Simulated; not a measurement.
The numbers below are computed, except where a source is named.
Correlation energies from several functionals, in hartree. Species: Be3+ 1s1; Cd [Kr] 4d10 5s2; Li+ [He]. Level of theory: non-relativistic Kohn-Sham, PBE, spin-polarised, spherical densities, point nucleus (a radial shooting solver on a logarithmic mesh with Libxc functionals). Every spin shell is full or empty, so the densities are truly spherical. Functionals are evaluated on that one density, not self-consistently.

functional,Be3+,Cd,Li+
PW92,-0.037695,-4.5509,-0.13413
VWN5,-0.037627,-4.5708,-0.13477
PZ,-0.037855,-4.5491,-0.13351
Wigner,0,-2.5600,-0.10135
Chachiyo,-0.037297,-4.4898,-0.13087
PBE,-0.0061850,-2.5342,-0.044146
PBEsol,-0.0086474,-2.8705,-0.055988
LYP,0,-2.4248,-0.047682
P86,0.0048205,-2.8749,-0.044681
PW91,-0.0080322,-2.7373,-0.049990
AM05,-0.032907,-4.2352,-0.11681
OP (B88),0,-2.3502,-0.060454
r2SCAN,0,-2.5549,-0.040212
Tao-Mo,0,-2.4472,-0.030653

Cost: 3 timed runs behind this needed 0.07 to 0.25 s of wall time each, on one thread (processor not recorded).
